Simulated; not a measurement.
Results at the PBE0-D4/def2-TZVP geometry: HOMO energy (ωB97M-V/def2-TZVPP) -9.42 eV; HOMO energy (PBE/def2-TZVPP) -6.38 eV; zero-point energy (PBE0-D4/def2-TZVP) 114.1 kJ/mol.

(1) Which molecule gave them?
A. `N[Si]1(O)CO1`
B. `BC(F)F`
C. `[CH3][Al]1[BH][NH]1`
D. `[BH2][GeH]([F])[GaH2]`

## Answers

(1) D. The others give `BC(F)F`: -11.46, -7.38, 110.4; `N[Si]1(O)CO1`: -9.34, -5.65, 187.8; `[CH3][Al]1[BH][NH]1`: -7.95, -4.92, 166.5.

Wall times of runs on species here: PBE0-D4/def2-TZVP vibrational analysis (4 runs), 43 s to 1.9 min each. They ran on 2 to 4 threads of various AMD EPYC, Arm Neoverse and Intel Xeon processors. Shared hosts; development build.
